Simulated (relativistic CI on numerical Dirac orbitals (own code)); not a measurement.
Radial Dirac CI calculation of Ts3+.

Command:

```sh
python run_levels.py task.json out
```

Input:

```
atom Ts  Z=117  charge=3  electrons=114
nucleus A=294  rms_radius_fm=6.1289
hamiltonian dirac-coulomb  breit=on  qed=on  c_scale=10
orbitals kli  potential=per-configuration
slater_scale 1
correlation none
mixing on
grid step=0.0125 r_max=80.9
scf mixing=0.9 start=green max_iterations=150 tolerance=2e-08 node_fill=0.05
configurations
  [Rn] 5f14 6d10 7s2 7p2
  [Rn] 5f14 6d10 7s2 7p 7d
  [Rn] 5f14 6d10 7s 7p3
end
```

Output:

```
SCF 1: [Rn] 5f14 6d10 7s2 7p2
 iter      energy (Ha)   residual   last orbital (Ha)
    1    -45428.889625   1.77e+00     -1.70778
    2    -45434.833282   1.77e+00     -1.02105
    3    -45445.849371   1.47e-01     -1.25549
    4    -45445.894962   4.15e-02     -1.20609
    5    -45445.894313   2.82e-03     -1.20046
    6    -45445.894049   1.48e-04     -1.19910
    7    -45445.894080   2.05e-05     -1.19919
    8    -45445.894081   2.57e-06     -1.19920
    9    -45445.894081   1.46e-07     -1.19920
   10    -45445.894081   1.62e-09     -1.19920
SCF 2: [Rn] 5f14 6d10 7s2 7p 7d
 iter      energy (Ha)   residual   last orbital (Ha)
    1    -45428.646460   1.77e+00     -1.05008
    2    -45434.749886   1.75e+00     -0.64792
    3    -45445.403646   1.42e-01     -0.77509
    4    -45445.445656   3.89e-02     -0.74958
    5    -45445.444752   2.52e-03     -0.74749
    6    -45445.444524   4.97e-05     -0.74700
    7    -45445.444541   1.16e-05     -0.74705
    8    -45445.444540   2.65e-06     -0.74705
    9    -45445.444541   1.10e-07     -0.74705
   10    -45445.444541   1.17e-09     -0.74705
SCF 3: [Rn] 5f14 6d10 7s 7p3
 iter      energy (Ha)   residual   last orbital (Ha)
    1    -45428.670041   1.77e+00     -1.70778
    2    -45434.684232   1.76e+00     -1.00620
    3    -45445.542858   1.43e-01     -1.24520
    4    -45445.586571   3.97e-02     -1.19583
    5    -45445.585793   2.53e-03     -1.19086
    6    -45445.585558   1.45e-04     -1.18964
    7    -45445.585587   2.45e-05     -1.18973
    8    -45445.585588   2.76e-06     -1.18974
    9    -45445.585588   1.46e-07     -1.18974
   10    -45445.585588   2.79e-09     -1.18974
orbital energies (Ha): 6s -5.6167  6p1/2 -4.4568  6p3/2 -4.4445  6d3/2 -2.5265  6d5/2 -2.5242  7s -1.4957  7p1/2 -1.2011  7p3/2 -1.1992
configuration averages (Ha): Dirac-Coulomb, Breit, QED
  7s2 7p2                     -45445.894081    0.725894   22.186751
  7s2 7p 7d                   -45445.444541    0.725879   22.186449
  7s 7p3                      -45445.585588    0.725898   22.186573
levels: no., configuration, term, J, E (cm-1), weight
   1 7s2 7p2                3P   0                0.0  1.00
   2 7s2 7p2                3P   1              147.0  1.00
   3 7s2 7p2                3P   2              425.3  1.00
   4 7s2 7p2                1D   2            10418.6  1.00
   5 7s2 7p2                1S   0            25610.6  1.00
   6 7s 7p3                 5S*  2            30412.2  1.00
   7 7s 7p3                 3D*  1            56565.8  0.87
   8 7s 7p3                 3D*  2            56583.1  0.87
   9 7s 7p3                 3D*  3            56614.6  0.87
  10 7s 7p3                 3P*  0            68615.8  0.87
  11 7s 7p3                 3P*  2            68616.8  0.87
  12 7s 7p3                 3P*  1            68616.9  0.87
  13 7s2 7p 7d              1D*  2            78867.0  0.56
  14 7s2 7p 7d              3F*  2            94321.1  1.00
lowest total energy -45423.005819 Ha
end: converged
```

Against the reference input this run has: SCF mixing 0.9, speed of light × 10. The reference run ends at -53328.776030 Ha with Breit and QED terms. With a changed speed of light or nuclear radius the levels are not those of the real ion, and the QED model is not rescaled.

With so few configurations and no correlation, terms lie too far apart (by 10 to 50 % or more near neutrality), their order can be wrong, and levels of other configurations are missing.
